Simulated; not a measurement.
Reactions of `CO[SiH2][SnH3]`.

Gas-phase electronic energies from the program, PBE0-D4/def2-TZVP geometries. CBS: MP2 limit from def2 TZ/QZ plus the TZ coupled-cluster correction, frozen cores. This one scheme is used for every species, atoms too. DFT in def2-TZVPP. No spin–orbit coupling; open shells (•) take unrestricted orbitals. Spin–orbit coupling would lower the free atoms: a little for C, O, Si; strongly for Sn. Elements past krypton have def2 core potentials. Bonds to Se, Sn are less sure, by a few kJ/mol each and by 10 to 20 or more in all where they break to atoms, as the def2 sets lack core-valence functions. Scalar relativity is left out up to krypton. One conformer a species, not always the lowest.

```json
{"reaction": "`CO[SiH2][SnH3]` → `CO[SiH]` + `[SnH4]`", "B2PLYP (kJ/mol)": "186", "HF/CBS(def2) (kJ/mol)": "181", "PBE-D4 (kJ/mol)": "197", "PBE0-D4 (kJ/mol)": "209"}
{"reaction": "`CO[SiH2][SnH3]` + ethane → `CC[SiH2][SnH3]` + CH₃OH", "B2PLYP (kJ/mol)": "96", "HF/CBS(def2) (kJ/mol)": "109", "PBE-D4 (kJ/mol)": "81", "PBE0-D4 (kJ/mol)": "82"}
{"reaction": "`CO[SiH2][SnH3]` + `C[SeH]` → `CO[SiH2][Se]C` + `[SnH4]`", "B2PLYP (kJ/mol)": "-50", "HF/CBS(def2) (kJ/mol)": "-51", "PBE-D4 (kJ/mol)": "-46", "PBE0-D4 (kJ/mol)": "-49"}
{"reaction": "`CO[SiH2][SnH3]` + `C[SiH2]N` → `C[SiH2][NH][SnH3]` + `CO[SiH3]`", "B2PLYP (kJ/mol)": "16", "HF/CBS(def2) (kJ/mol)": "4", "PBE-D4 (kJ/mol)": "32", "PBE0-D4 (kJ/mol)": "29"}
{"reaction": "`CO[SiH2][SnH3]` + H₂S → `S[SiH2][SnH3]` + CH₃OH", "B2PLYP (kJ/mol)": "29", "HF/CBS(def2) (kJ/mol)": "38", "PBE-D4 (kJ/mol)": "15", "PBE0-D4 (kJ/mol)": "16"}
{"reaction": "`CO[SiH2][SnH3]` + fluoromethane → `CO[SiH2]CF` + `[SnH4]`", "B2PLYP (kJ/mol)": "34", "HF/CBS(def2) (kJ/mol)": "28", "PBE-D4 (kJ/mol)": "41", "PBE0-D4 (kJ/mol)": "41"}
{"reaction": "`CO[SiH2][SnH3]` → C• + 8 H• + O• + Si• + Sn•", "B2PLYP (kJ/mol)": "3692", "HF/CBS(def2) (kJ/mol)": "2749", "PBE-D4 (kJ/mol)": "3746", "PBE0-D4 (kJ/mol)": "3709"}
{"reaction": "`CO[SiH2][SnH3]` + HCl → `Cl[SiH2][SnH3]` + CH₃OH", "B2PLYP (kJ/mol)": "-8", "HF/CBS(def2) (kJ/mol)": "-9", "PBE-D4 (kJ/mol)": "-14", "PBE0-D4 (kJ/mol)": "-15"}
{"reaction": "`CO[SiH2][SnH3]` + `CSS` → `CS[S][SnH3]` + `CO[SiH3]`", "B2PLYP (kJ/mol)": "-42", "HF/CBS(def2) (kJ/mol)": "-50", "PBE-D4 (kJ/mol)": "-32", "PBE0-D4 (kJ/mol)": "-34"}
{"reaction": "`CO[SiH2][SnH3]` + `O[SiH2]S` → `CO[SiH2]S[SiH2]O` + `[SnH4]`", "B2PLYP (kJ/mol)": "-60", "HF/CBS(def2) (kJ/mol)": "-56", "PBE-D4 (kJ/mol)": "-59", "PBE0-D4 (kJ/mol)": "-62"}
```

Problem. Give the CCSD(T)/CBS values in the same order. (Best estimate.)

Solution. The calculation gave: 202, 88, -50, 13, 25, 40, 3768, -8, -44, -61 kJ/mol.

Largest T1 diagnostic: 0.015, for `CO[SiH]`.

Wall times of runs on species here (2 to 14 atoms): PBE-D4/def2-TZVPP single point (21 runs), 0.2 to 3.9 s each on 2 to 4 threads, plus one NVIDIA H100 GPU for 3 of the runs; PBE0-D4/def2-TZVPP single point (21 runs), 0.2 to 4.7 s each on 2 to 4 threads, plus one NVIDIA H100 GPU for 3 of the runs; PBE0-D4/def2-TZVP relaxation (21 runs), 0.6 to 71 s each on 2 to 4 threads, plus one NVIDIA H100 GPU for 3 of the runs; CCSD(T)/def2-TZVPP single point (21 runs), 0.25 s to 5.8 min each on 2 to 4 threads, plus one NVIDIA H100 GPU for 3 of the runs; PBE0-D4/def2-TZVP vibrational analysis (15 runs), 1.5 s to 2.7 min each on 2 to 4 threads. They ran on various AMD EPYC, Arm Neoverse and Intel Xeon processors (where recorded). Some hosts and some GPUs were shared, so the times are rough. The program was a development build.
